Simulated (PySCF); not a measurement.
Ligand exchange on a metal centre used in film growth or etching (Ta OH-CH3). Gas-phase values, no solvent. One relaxed conformer stands for each flexible species; it need not be the lowest.

The numbers are results of PBE-D3(BJ)/def2-TZVP // TPSS-D3(BJ)/def2-SVP in PySCF, not measurements. 

```
species                                      coordination number  HOMO–LUMO gap (eV)
-------------------------------------------  -------------------  ------------------
0 of 5 OH replaced by CH3 ([Ta(OH)5])                          5          (withheld)
2 of 5 OH replaced by CH3 ([Ta(OH)3(CH3)2])                    5                4.39
3 of 5 OH replaced by CH3 ([Ta(OH)2(CH3)3])                    5          (withheld)
4 of 5 OH replaced by CH3                                      5                3.07
```

Task: Fill in the missing entries.

Result: 
- 0 of 5 OH replaced by CH3 ([Ta(OH)5]), HOMO–LUMO gap (eV): 5.11
- 3 of 5 OH replaced by CH3 ([Ta(OH)2(CH3)3]), HOMO–LUMO gap (eV): 3.81
